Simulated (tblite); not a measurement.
Question: What does the GFN2-xTB structure of `c1cccc(F)c1[CH]O` [radical] look like in three dimensions? (Doublet state.)

Answer: 
```
atom  x, y, z in Å
O1    -3.0751   -0.1892   -0.2058
C2    -1.9180   -0.8622   -0.3018
C3    -0.6360   -0.3628   -0.1184
C4     0.4920   -1.2223   -0.2575
C5     1.7723   -0.7655   -0.0849
C6     2.0210    0.5679    0.2352
C7     0.9522    1.4454    0.3816
C8    -0.3259    0.9859    0.2093
F9    -1.3569    1.8720    0.3602
H10   -2.9142    0.7390    0.0189
H11   -2.0643   -1.9015   -0.5521
H12    0.3069   -2.2561   -0.5054
H13    2.6017   -1.4474   -0.1987
H14    3.0305    0.9210    0.3692
H15    1.1096    2.4839    0.6285
```

Any rigid rotation of these coordinates is as good. Atoms count from 1 in this order. C7 (carbon bonded to 2 C and H) is planar (angles 121.3°, 119.5° and 119.2°, sum 360.0°, 0.00 Å off the plane of its three neighbours). H10 on O1 lies 1.96 Å from F9, 5 bonds away (angle at H 137°; Bondi radii sum to 2.67 Å). C8 (carbon bonded to 2 C and F) is planar (angles 123.4°, 118.4° and 118.2°, sum 360.0°, 0.00 Å off the plane of its three neighbours). C2 (carbon bonded to C, O and H) is planar (angles 127.3°, 120.2° and 112.5°, sum 360.0°, 0.00 Å off the plane of its three neighbours).

Bonds between heavy atoms (Å): O1–C2 1.342, C2–C3 1.388, C3–C4 1.425, C4–C5 1.370, C5–C6 1.394, C6–C7 1.391, C7–C8 1.369, C8–F9 1.368, C3–C8 1.422.

The geometry is computed with GFN2-xTB (gas phase). This method treats the open shell by occupation alone, without spin polarisation.

Point group: Cs (every atom within 0.08 Å of its image). Its GFN2-xTB frequencies are all real (lowest 102 cm⁻¹). Torsions: H–O1–C2–C3 0°, O1–C2–C3–C4 180°. 2 starts were optimised and ended at 0.00 and 3.31 kcal/mol (GFN2-xTB); the lowest of these is shown.

One conformer stands for the species.

Wall-clock times with 15 atoms in the input: GFN2-xTB geometry optimisation, 0.11 s; GFN2-xTB harmonic vibrations run, 0.41 s. They ran on one thread of Arm Neoverse V2. This isn't a like-for-like benchmark. The hosts were shared with other jobs.
